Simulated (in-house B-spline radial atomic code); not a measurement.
Configurations of Md⁵⁺, with energies counted from [Rn] (5f5/2)6 (5f7/2)4. Method: Dirac-Hartree-Fock, average of each configuration as written, Fermi nucleus of rms radius 5.89206 fm. Calculated with a B-spline radial code for spherical atoms. Energies include first-order Breit, QED and recoil terms.

Occupations are held fixed; configurations that lie above the ionisation limit could autoionise.

```tsv
configuration	E - E(ref) (eV)	highest orbital	its <r> (bohr)
[Xe] 4f14 5d10 (5f5/2)6 (5f7/2)4 6s2 (6p1/2)2 (6p3/2)3 (7p1/2)1	42.978	7p1/2	2.856
[Rn] (5f5/2)6 (5f7/2)3 (6g7/2)1	61.871	6g7/2	7.041
[Rn] (5f5/2)1 (5f7/2)8 9s1	68.312	9s1/2	6.793
[Xe] 4f14 5d10 (5f5/2)3 (5f7/2)7 (5g9/2)1 6s2 (6p1/2)2 (6p3/2)3	73.47	5g9/2	4.426
[Xe] 4f14 (5d3/2)3 (5d5/2)6 (5f5/2)5 (5f7/2)5 6s2 6p6 (10p1/2)1	229.03	10p1/2	10.34
[Xe] (4f5/2)5 (4f7/2)8 5d10 (5f5/2)6 (5f7/2)4 6s2 6p6 (9p1/2)1	681.56	9p1/2	7.327
```

Question: Order these further configurations by energy, lowest first.
A. [Xe] 4f14 (5d3/2)4 (5d5/2)5 (5f5/2)2 (5f7/2)8 6s2 6p6 10s1
B. [Rn] (5f5/2)4 (5f7/2)5 (8g9/2)1
C. [Rn] (5f5/2)2 (5f7/2)8
D. [Rn] (5f5/2)1 (5f7/2)8 (10d5/2)1
E. [Xe] (4f5/2)6 (4f7/2)7 5d10 (5f5/2)3 (5f7/2)8 6s2 6p6

Answer: C (8.4224 eV), B (74.458 eV), D (77.097 eV), A (219.55 eV), E (607.45 eV).

Question: How far above the reference does [Rn] (5f5/2)4 (5f7/2)6 lie?

Answer: 5.6524 eV; its least bound orbital is 5f7/2 with <r> = 0.9722 bohr.

Run times: 13 timed runs behind this needed 1.1 to 1.9 s of wall time each (median 1.3 s), on one thread (processor not recorded).
